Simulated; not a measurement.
Worked example: GeH2Cl2 + Si(CH3)(SiH3)Cl → GeH2Cl + Si(CH3)(SiH3)Cl2

Species: GeH2Cl2 `[Cl][GeH2][Cl]`, singlet; Si(CH3)(SiH3)Cl, doublet; GeH2Cl `[Cl][GeH2]`, doublet; Si(CH3)(SiH3)Cl2, singlet. A radical takes Cl: the energy is the difference in strength between the Ge–Cl bond broken and the Si–Cl bond made.

Shapes, held fixed at every level: PBE0-D4/def2-TZVP. Programs: an electronic-structure code. The zero-point and thermal change to 298 K, harmonic and unscaled (PBE0-D4/def2-TZVP), is -1.9 kJ/mol.

At CCSD(T)/def2-TZVPP; 1 Eh = 2625.50 kJ/mol:

| species | energy (Eh) |
| --- | --- |
| GeH2Cl2 | -2996.340557 |
| Si(CH3)(SiH3)Cl | -1079.483501 |
| GeH2Cl | -2536.521267 |
| Si(CH3)(SiH3)Cl2 | -1539.320908 |

Question: Work out ΔH(298 K) of the reaction at this level.

Answer: 
1. Products less reactants: (-2536.521267) + (-1539.320908) − [(-2996.340557) + (-1079.483501)] = -0.018117 Eh = -47.6 kJ/mol.
2. With the thermal change: -47.6 + (-1.9) = -49.5 kJ/mol.

Other levels give -53.5 (wB97X-V/def2-TZVPP) to -47.0 kJ/mol (HF/def2-TZVPP). No measured value is set beside it here. Open shells run unrestricted. Relativity is left out for Ge. Outer-core shells of Ge are correlated in most correlated rows, in sets that cover them unevenly.

Timing: 28 timed runs behind this (inputs of 4 to 11 atoms) needed 0.96 s to 19 min of wall time each (median 5.8 s), on 2 to 4 threads of Arm Neoverse V2 (where recorded). Some hosts were shared with other jobs. The program was a development build.
